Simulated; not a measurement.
Born–Oppenheimer molecular dynamics of CH5Cl2In (9 atoms, charge 0, multiplicity 1). It starts at the highest image of a converged band. Of that band: Neighbouring images differ by up to 1.8 eV, so the band resolves the path poorly. A vibrational analysis at the climbing image gives one clearly imaginary mode, 1673i cm⁻¹: a first-order saddle point.

Level of theory: RKS PBE-D4/def2-SVP.

```
ensemble                      : NVE (velocity Verlet)
time step                     : 0.5 fs
steps asked                   : 200
starting velocities drawn for : 100 K
seed                          : 11203
```

First frame:

```xyz
9
Properties=species:S:1:pos:R:3
In -0.092 -0.381 0.027
C -0.051 -0.056 2.373
H -1.030 0.423 2.567
H 0.091 -0.831 3.163
H 0.786 0.662 2.487
Cl 1.886 0.329 -1.023
Cl -2.232 -0.068 -0.887
H 0.111 -2.173 0.819
H 0.059 -1.373 1.605
```

**Question.** What does the run give?

**Answer.** The run went to its last step.

- steps done: 200
- time covered: 100 fs
- mean temperature over the second half: 1872 K
- spread of the potential energy over the second half: 19.0 meV per atom
- mean potential energy of the second half above the start: -178.3 meV per atom

The conserved energy stayed within 0.95 meV per atom of its start (net change -0.22 meV per atom), so the integration is sound. The kinetic energy rose, since the run started high on the potential surface and went downhill. It ends in pieces (CH4 + Cl2HIn), so much of that is their flight and rotation, not heat. A run of 0.1 ps of so small a system gives no equilibrium averages. The orbitals stay closed-shell, which can raise the energy where a bond breaks towards radicals; this wasn't checked here.

**Question.** What happens to the structure?

**Answer.** Between its relaxed ends the band would form In1–H8, C2–H9 and break In1–C2, H8–H9. These pairs go: In1–H8 1.97 → 1.73 Å, C2–H9 1.53 → 1.18 Å, In1–C2 2.37 → 4.81 Å, H8–H9 1.12 → 5.37 Å. In the last frame they stand as after the step (other bonds may differ from the relaxed reactants and products). Also parted: In1–H9 1.87 → 5.34 Å. It ends as CH4 + Cl2HIn. Pairs count as bonded within 1.25 times the sum of covalent radii (0.12 Å more for H–H). Another seed would give other details.

**Question.** How do temperature and energy run in time?

**Answer.** 
```csv
time (fs),T (K),potential energy less start (eV),conserved less start (meV/atom)
0,100,0.000,0.00
5,83,0.016,0.05
10,643,-0.491,0.04
15,1178,-0.983,-0.78
20,1114,-0.917,0.12
25,1397,-1.172,0.24
30,1317,-1.100,0.12
35,1809,-1.553,-0.73
40,1950,-1.676,-0.24
45,1890,-1.621,-0.13
50,2076,-1.794,-0.64
55,2010,-1.729,-0.03
60,1978,-1.699,0.11
65,1760,-1.503,-0.13
70,1720,-1.468,-0.23
75,1729,-1.475,-0.13
80,1656,-1.410,-0.23
85,1676,-1.425,0.07
90,1717,-1.463,0.03
95,2018,-1.738,-0.31
100,2201,-1.903,-0.22
```

Time of the run: 6.1 min on 2 threads of Arm Neoverse V1, with other jobs on the host, peak memory 0.14 GiB.
